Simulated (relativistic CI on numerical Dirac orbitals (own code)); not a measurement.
# Pu65+: computed level list

Computed by Dirac-Coulomb-Breit CI, KLI orbitals optimised for each configuration, model QED, unscaled Slater integrals (own radial code, finite nucleus).

CI space (outside the closed core [Ar]): 3d¹⁰4s, 3d¹⁰4p, 3d¹⁰4d, 3d¹⁰4f, 3d¹⁰5s, 3d¹⁰5p, 3d¹⁰5d, 3d¹⁰5f, 3d¹⁰5g, 3d⁹4p², 3d⁹4s², 3d¹⁰6s, 3d⁸4s4p², 3d⁹4p4d, 3d¹⁰6p, 3d¹⁰6d. Levels of other configurations are missing.

```
No.  Configuration  Term     J   E (eV)   %  Landé g               jj configuration (%)
 41         3d⁹4p²    ⁴F   5/2  3674.17  55    1.040  3d3/2^3 3d5/2^6 4p1/2 4p3/2 (100)
 42         3d⁹4p²    ²G   7/2  3677.41  60    0.997  3d3/2^3 3d5/2^6 4p1/2 4p3/2 (100)
 43         3d⁹4p²    ²P   1/2  3680.39  43    1.644  3d3/2^3 3d5/2^6 4p1/2 4p3/2 (100)
 44         3d⁹4p²    ²F   5/2  3683.21  52    1.046  3d3/2^3 3d5/2^6 4p1/2 4p3/2 (100)
 45         3d⁹4p²    ²D   3/2  3684.17  42    1.181  3d3/2^3 3d5/2^6 4p1/2 4p3/2 (100)
 46        3d⁹4p4d   ²P°   3/2  3692.50  32    1.358          3d5/2^5 4p1/2 4d3/2 (100)
 47        3d⁹4p4d   ²F°   7/2  3693.89  36    1.073          3d5/2^5 4p1/2 4d3/2 (100)
 48        3d⁹4p4d   ²D°   5/2  3697.76  32    1.149          3d5/2^5 4p1/2 4d3/2 (100)
 49        3d⁹4p4d   ²P°   1/2  3753.55  48    1.333          3d5/2^5 4p1/2 4d5/2 (100)
 50        3d⁹4p4d   ⁴F°   9/2  3753.71  58    1.235          3d5/2^5 4p1/2 4d5/2 (100)
 51        3d⁹4p4d   ²D°   3/2  3754.47  51    0.990           3d5/2^5 4p1/2 4d5/2 (99)
 52        3d⁹4p4d   ²H°  11/2  3757.44  41    1.138          3d5/2^5 4p1/2 4d5/2 (100)
 53        3d⁹4p4d   ²D°   5/2  3760.25  31    1.246          3d5/2^5 4p1/2 4d5/2 (100)
 54        3d⁹4p4d   ⁴D°   7/2  3761.84  31    1.187          3d5/2^5 4p1/2 4d5/2 (100)
 55        3d⁹4p4d   ²P°   3/2  3762.82  29    1.279          3d5/2^5 4p1/2 4d5/2 (100)
 56        3d⁹4p4d   ²F°   7/2  3763.38  29    1.170          3d5/2^5 4p1/2 4d5/2 (100)
 57        3d⁹4p4d   ²F°   5/2  3764.52  38    1.085           3d5/2^5 4p1/2 4d5/2 (99)
 58        3d⁹4p4d   ²G°   9/2  3765.51  37    1.129          3d5/2^5 4p1/2 4d5/2 (100)
 59        3d⁹4p4d   ⁴D°   1/2  3797.70  44    0.650           3d5/2^5 4p1/2 4d5/2 (87)
 60         3d⁹4p²    ⁴F   9/2  3832.98  66    1.243              3d5/2^5 4p3/2^2 (100)
 61         3d⁹4p²    ²F   7/2  3833.08  53    1.234              3d5/2^5 4p3/2^2 (100)
 62         3d⁹4p²    ²P   1/2  3835.04  68    0.977              3d5/2^5 4p3/2^2 (100)
 63         3d⁹4p²    ²D   5/2  3838.37  62    1.229              3d5/2^5 4p3/2^2 (100)
 64         3d⁹4p²    ²P   3/2  3839.34  48    1.203              3d5/2^5 4p3/2^2 (100)
 65         3d⁹4p²    ²D   5/2  3851.11  65    1.183              3d5/2^5 4p3/2^2 (100)
 66        3d⁹4p4d   ⁴H°   7/2  3874.29  60    0.761  3d3/2^3 3d5/2^6 4p1/2 4d3/2 (100)
 67        3d⁹4p4d   ²D°   3/2  3879.41  44    0.756  3d3/2^3 3d5/2^6 4p1/2 4d3/2 (100)
 68        3d⁹4p4d   ⁴G°   5/2  3884.18  46    0.765  3d3/2^3 3d5/2^6 4p1/2 4d3/2 (100)
 69        3d⁹4p4d   ²P°   1/2  3892.13  50    0.833   3d3/2^3 3d5/2^6 4p1/2 4d3/2 (99)
 70        3d⁹4p4d   ²F°   5/2  3903.45  40    0.791  3d3/2^3 3d5/2^6 4p1/2 4d3/2 (100)
```

Energies count from the lowest computed level; ° marks odd parity. Filled j subshells are mostly left out of the jj labels.

The mean weight of the leading LS term, summed over parents, in these 30 levels is 46 %, and that of the leading jj configuration (from the same eigenvectors) 99 %, so the LS labels are nominal.

At this charge energies of transitions that change n are usually good to better than 1 %, and those within a shell (Δn = 0) to a few per cent.

LS names give the leading component of a level, which can be under half, so a name can repeat, a term be missing and a line seem to break the LS rules.

The calculation behind this needed 1.9 s on one thread (processor not recorded).
